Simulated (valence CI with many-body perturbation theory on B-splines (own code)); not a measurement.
# E1 transitions of Hs LXXVIII

Computed by valence CI with perturbative core correlation (CI+MBPT): three valence electrons over a frozen Dirac-Fock core [Ar] 3d10, radial functions for each j: 11 s, 11 p, 9 d, 7 f, 5 g, 2 h, 1 i, with the one-electron correlation potential Σ1 (screened to all orders), the two-electron term Σ2, the three-electron term Σ3, Breit, model QED; selected single and double excitations, second order for the rest (own B-spline code, finite nucleus).

The last digits are not significant, and no measured levels were compared; by estimate large intervals hold to a few tenths of a per cent, small ones and those within an open d or f shell to about a per cent.

Lines 201 to 250 of 280 in falling wavelength, among levels below 19383 × 10³ cm⁻¹, chosen from the strongest by gf and those to the six lowest levels. Wavelengths and rates use the calculated energies. Electric multipoles are in the length gauge, E1 and E2 with the static RPA response of the core. Weak lines are less certain than strong ones. Lines between different terms over intervals too small for the method are left out, as are lines whose strength nearly cancels. The highest levels of a list are the least certain.

Levels are named by their leading jj configuration (3d3/2^4 stands for four electrons in 3d with j = 3/2), which in mixed levels can hold well under half, so a name can repeat and another be missing. Letters in brackets count levels of one name in rising energy.

```tsv
λ vac (Å)	Upper	Lower	A (s⁻¹)	S (a.u.) with core polarisation	S without
11.75	(4s 4p3/2 4d3/2) J=5/2 [a]	(4s 4p1/2 4p3/2) J=5/2	1.60e+13	7.67e-02	8.03e-02
11.69	(4s 4p3/2 4d3/2) J=3/2 [b]	(4s 4p1/2 4p3/2) J=1/2	1.30e+13	4.10e-02	4.30e-02
11.67	(4s 4p3/2 4d3/2) J=7/2	(4s 4p1/2 4p3/2) J=5/2	2.00e+13	1.26e-01	1.32e-01
11.66	(4s 4d3/2^2) J=1/2	(4s 4p1/2 4d3/2) J=3/2 [b]	2.91e+13	4.56e-02	4.77e-02
11.65	(4s 4p3/2 4d3/2) J=3/2 [b]	(4s 4p1/2 4p3/2) J=3/2 [b]	1.46e+13	4.56e-02	4.78e-02
11.65	(4p1/2 4p3/2 4d3/2) J=3/2 [b]	(4p1/2^2 4p3/2) J=3/2	3.06e+13	9.53e-02	9.98e-02
11.63	(4p1/2 4p3/2 4d3/2) J=5/2 [b]	(4p1/2^2 4p3/2) J=3/2	1.84e+13	8.55e-02	8.97e-02
11.62	(4s 4p1/2 4d3/2) J=1/2	(4s 4p1/2^2) J=1/2	2.74e+13	4.24e-02	4.45e-02
11.62	(4s 4d3/2^2) J=3/2	(4s 4p1/2 4d3/2) J=5/2	1.67e+12	5.18e-03	5.43e-03
11.62	(4p1/2 4p3/2 4d3/2) J=1/2 [b]	(4p1/2^2 4p3/2) J=3/2	2.34e+13	3.62e-02	3.80e-02
11.61	(4s 4d3/2^2) J=1/2	(4s 4p1/2 4d3/2) J=1/2	1.86e+13	2.87e-02	3.01e-02
11.59	(4s 4p3/2 4d3/2) J=3/2 [a]	(4s 4p1/2 4p3/2) J=3/2 [a]	1.80e+13	5.53e-02	5.79e-02
11.59	(4s^2 4d3/2) J=3/2	(4s^2 4p1/2) J=1/2	3.01e+13	9.25e-02	9.69e-02
11.59	(4s 4p3/2 4d3/2) J=1/2 [a]	(4s 4p1/2 4p3/2) J=3/2 [a]	1.88e+13	2.89e-02	3.03e-02
11.58	(4s 4p3/2 4d3/2) J=1/2 [b]	(4s 4p1/2 4p3/2) J=1/2	2.28e+13	3.50e-02	3.67e-02
11.58	(4s 4p3/2 4d3/2) J=5/2 [b]	(4s 4p1/2 4p3/2) J=3/2 [b]	1.61e+13	7.42e-02	7.78e-02
11.58	(4s 4p3/2 4d3/2) J=5/2 [a]	(4s 4p1/2 4p3/2) J=3/2 [a]	9.40e+12	4.32e-02	4.52e-02
11.57	(4s 4p1/2 4d3/2) J=3/2 [b]	(4s 4p1/2^2) J=1/2	3.41e+13	1.04e-01	1.09e-01
11.55	(4s 4p3/2 4d3/2) J=1/2 [b]	(4s 4p1/2 4p3/2) J=3/2 [b]	1.63e+12	2.48e-03	2.60e-03
11.49	(4s 4d3/2^2) J=5/2	(4s 4p1/2 4d3/2) J=5/2	2.14e+13	9.64e-02	1.01e-01
11.46	(4s 4d3/2^2) J=3/2	(4s 4p1/2 4d3/2) J=3/2 [a]	2.14e+13	6.35e-02	6.65e-02
11.45	(4s 4p3/2 4d3/2) J=3/2 [b]	(4s 4p1/2 4p3/2) J=5/2	7.53e+10	2.23e-04	2.34e-04
11.38	(4s 4p3/2 4d3/2) J=5/2 [b]	(4s 4p1/2 4p3/2) J=5/2	9.76e+11	4.26e-03	4.46e-03
11.33	(4s 4d3/2^2) J=5/2	(4s 4p1/2 4d3/2) J=3/2 [a]	9.27e+11	4.00e-03	4.18e-03
11.29	(4s 4p3/2 4d3/2) J=3/2 [b]	(4s 4p1/2 4p3/2) J=3/2 [a]	2.67e+11	7.57e-04	7.93e-04
11.22	(4s 4p3/2 4d3/2) J=5/2 [b]	(4s 4p1/2 4p3/2) J=3/2 [a]	6.46e+09	2.70e-05	2.87e-05
11.19	(4s 4p3/2 4d3/2) J=1/2 [b]	(4s 4p1/2 4p3/2) J=3/2 [a]	1.59e+09	2.21e-06	2.28e-06
10.50	(4s 4p3/2 4d5/2) J=5/2 [a]	(4s 4p1/2 4p3/2) J=3/2 [b]	7.58e+10	2.60e-04	2.72e-04
10.41	(4s 4p3/2 4d5/2) J=3/2 [a]	(4s 4p1/2 4p3/2) J=3/2 [b]	1.54e+11	3.43e-04	3.59e-04
10.34	(4s 4p3/2 4d5/2) J=5/2 [a]	(4s 4p1/2 4p3/2) J=5/2	1.71e+11	5.60e-04	5.85e-04
10.27	(4s 4p3/2 4d5/2) J=7/2 [a]	(4s 4p1/2 4p3/2) J=5/2	3.74e+11	1.60e-03	1.67e-03
10.25	(4s 4p3/2 4d5/2) J=1/2	(4s 4p1/2 4p3/2) J=3/2 [b]	3.07e+11	3.26e-04	3.41e-04
10.25	(4s 4p3/2 4d5/2) J=3/2 [a]	(4s 4p1/2 4p3/2) J=5/2	4.03e+09	8.55e-06	9.03e-06
10.23	(4s 4p1/2 4d5/2) J=3/2	(4s 4p1/2^2) J=1/2	7.19e+11	1.52e-03	1.59e-03
10.21	(4s 4p3/2 4d5/2) J=5/2 [a]	(4s 4p1/2 4p3/2) J=3/2 [a]	7.13e+08	2.25e-06	2.35e-06
10.20	(4s 4p3/2 4d5/2) J=3/2 [b]	(4s 4p1/2 4p3/2) J=3/2 [b]	3.38e+08	7.08e-07	7.54e-07
10.16	(4s 4p3/2 4d5/2) J=7/2 [b]	(4s 4p1/2 4p3/2) J=5/2	7.45e+10	3.08e-04	3.22e-04
10.15	(4s 4p3/2 4d5/2) J=5/2 [b]	(4s 4p1/2 4p3/2) J=3/2 [b]	1.40e+11	4.33e-04	4.53e-04
10.12	(4s 4p3/2 4d5/2) J=3/2 [a]	(4s 4p1/2 4p3/2) J=3/2 [a]	9.88e+10	2.02e-04	2.11e-04
10.04	(4s 4p3/2 4d5/2) J=3/2 [b]	(4s 4p1/2 4p3/2) J=5/2	9.94e+10	1.99e-04	2.07e-04
9.999	(4s 4p3/2 4d5/2) J=5/2 [b]	(4s 4p1/2 4p3/2) J=5/2	8.24e+10	2.44e-04	2.56e-04
9.968	(4s 4p3/2 4d5/2) J=1/2	(4s 4p1/2 4p3/2) J=3/2 [a]	4.28e+09	4.19e-06	4.43e-06
9.917	(4s 4p3/2 4d5/2) J=3/2 [b]	(4s 4p1/2 4p3/2) J=3/2 [a]	1.31e+10	2.52e-05	2.64e-05
9.876	(4s 4p3/2 4d5/2) J=5/2 [b]	(4s 4p1/2 4p3/2) J=3/2 [a]	6.23e+10	1.78e-04	1.86e-04
8.626	(4p1/2 4p3/2 4d3/2) J=5/2 [a]	(4s^2 4p3/2) J=3/2	4.78e+08	9.09e-07	9.59e-07
8.601	(4p1/2 4p3/2 4d3/2) J=3/2 [a]	(4s^2 4p3/2) J=3/2	4.59e+08	5.77e-07	6.09e-07
8.597	(4p1/2 4p3/2 4d3/2) J=1/2 [a]	(4s^2 4p3/2) J=3/2	3.26e+07	2.05e-08	2.17e-08
8.516	(4p1/2^2 4d3/2) J=3/2	(4s^2 4p1/2) J=1/2	9.40e+09	1.15e-05	1.22e-05
8.430	(4p1/2 4p3/2 4d3/2) J=3/2 [b]	(4s^2 4p3/2) J=3/2	1.12e+10	1.32e-05	1.41e-05
8.422	(4p1/2 4p3/2 4d3/2) J=5/2 [b]	(4s^2 4p3/2) J=3/2	1.58e+10	2.79e-05	2.96e-05
```

Timing: the calculation behind this took 1.9 min of wall time on one thread of Arm Neoverse V1. The host was shared with other jobs, which can slow a run.
